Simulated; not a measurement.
All-electron atom: the mendelevium ion Md31+ in [Xe] 4f14 5d2 (the NIST ground configuration).

Method: scalar-relativistic Kohn-Sham, PBE, spin-unpolarised, spherical densities, point nucleus; computed with a radial shooting solver on a logarithmic mesh with Libxc functionals.

Energy parts (Ry):
part                        energy
total                  -70482.8788
kinetic                 87362.1792
electron-nucleus      -177662.7396
Hartree                 20864.0916
exchange-correlation    -1046.4100

Orbitals (lengths in bohr, moments of r in powers of bohr):
| orbital | occ. | eigenvalue (Ry) | <r> |
|---|---|---|---|
| 1s | 2 | -10849.93 | 0.01176 |
| 2s | 2 | -2160.015 | 0.04937 |
| 2p | 6 | -1736.235 | 0.04750 |
| 3s | 2 | -610.4872 | 0.1277 |
| 3p | 6 | -495.3864 | 0.1344 |
| 3d | 10 | -411.0472 | 0.1229 |
| 4s | 2 | -210.8095 | 0.2728 |
| 4p | 6 | -173.1208 | 0.2978 |
| 4d | 10 | -140.7886 | 0.3062 |
| 4f | 14 | -108.5847 | 0.2928 |
| 5s | 2 | -94.48520 | 0.5277 |
| 5p | 6 | -81.03718 | 0.5815 |
| 5d | 2 | -68.35375 | 0.6271 |
| 6s | 0 | -53.70930 | 0.8928 |
| 6p | 0 | -47.67627 | 0.9738 |

The highest occupied level is 5d at -930.00 eV. Summed over all electrons, <r^2> = 7.365 bohr^2, which gives a Langevin (diamagnetic) susceptibility term of -5.83 x 10^-6 cm^3/mol.

Timing: the calculation behind this took 0.17 s on one thread (processor not recorded).
